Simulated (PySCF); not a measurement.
The PySCF input:
```python
from pyscf import gto, scf, dft

mol = gto.M(
    atom='''
C    -1.12714493    0.54831026   -1.12061078
C     0.05858672    0.01652336   -0.40707604
C     1.43913294    0.42902159   -0.75611191
Cl   -0.19499081   -0.56806618    1.18693576
H    -1.37519472    1.56824688   -0.79981318
H    -0.93026778    0.57765788   -2.19090812
H    -2.00138196   -0.07334642   -0.93606275
H     2.16736257   -0.26712278   -0.34395903
H     1.67995543    1.42623389   -0.36587780
H     1.55092187    0.46232438   -1.83849467
''',
    basis='6-311g**',
    spin=1,
    verbose=4,
)

mf = dft.UKS(mol)
mf.xc = 'b3lyp5'
mf.grids.atom_grid = (99, 590)
mf.grids.prune = None
mf.kernel()
```

Problem. Estimate the Mulliken (on the basis functions themselves) charges in atom order that B3LYP5/6-311G** in PySCF returns for this input.

Solution. C1 -0.23, C2 -0.23, C3 -0.23, Cl4 -0.05, H5 0.12, H6 0.12, H7 0.13, H8 0.13, H9 0.12, H10 0.12

Problem. What <S^2> does B3LYP5/6-311G** give?

Solution. 0.754

Problem. What is the computed total energy (B3LYP5/6-311G**)?

Solution. -577.991232 Ha

Problem. What dipole moment does B3LYP5/6-311G** give?

Solution. 1.77 D

Problem. Estimate the nuclear repulsion energy that B3LYP5/6-311G** returns for this input.

Solution. 156.8461 Eh

These values belong to the state on which the SCF converged, which isn't shown to be the lowest.
